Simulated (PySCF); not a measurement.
# [La(NCS)2]+ relaxed at several levels

Computed with PySCF 2.14.0, PBE0, def2-SVP on the ligands, density fitting, scalar-relativistic core potentials, no spin-orbit coupling, vacuum. Each row is relaxed at its own level from the same template. Distances are means of the shortest metal–ligand contacts, charges and spins Mulliken's; removal energies are rigid, with the ligand's formal charge and no counterpoise, so too large; for an anion taken off a cation in vacuum most of it is the attraction of opposite charges, and multiply charged cations can part far more cheaply with an electron moved from ligand to metal. lcecp potentials hold a fixed number of 4f electrons in the core, out of states, spins and gaps. Ligands: NCS thiocyanate bound by N.

```json
{"level": "PBE0", "basis on the metal": "def2-SVP with ECP46", "point group": "C2v", "M–NCS (Å)": "2.214", "charge on M (e)": "1.45", "HOMO–LUMO gap (eV)": "3.98", "removal of one NCS (eV)": "12.27", "strongest infrared band, degenerate modes summed (cm⁻¹)": "2003", "unstable modes (below −25 cm⁻¹)": "0"}
```

What does the calculation give for PBE0, lcecp-1-SVP with ECP46?

point group: C2v, M–NCS (Å): 2.198, charge on M (e): 1.53, removal of one NCS (eV): 12.31, strongest infrared band, degenerate modes summed (cm⁻¹): 2000, unstable modes (below −25 cm⁻¹): 0.
```xyz
7

La    0.0000    0.0000   -1.3369
N     1.7776    0.0000   -0.0446
C     2.6832    0.0000    0.7729
S     3.8475    0.0000    1.8064
N    -1.7776    0.0000   -0.0446
C    -2.6832    0.0000    0.7729
S    -3.8475    0.0000    1.8064
```

One start shape was tried for each, so a minimum needn't be the lowest isomer.

Run times: 8 timed runs behind this (inputs of 7 atoms) took 0.9 s to 3.1 min of wall time each (median 72 s), on 2 threads of Arm Neoverse V1 or Intel Xeon. The hosts were shared with other jobs, which can slow a run.
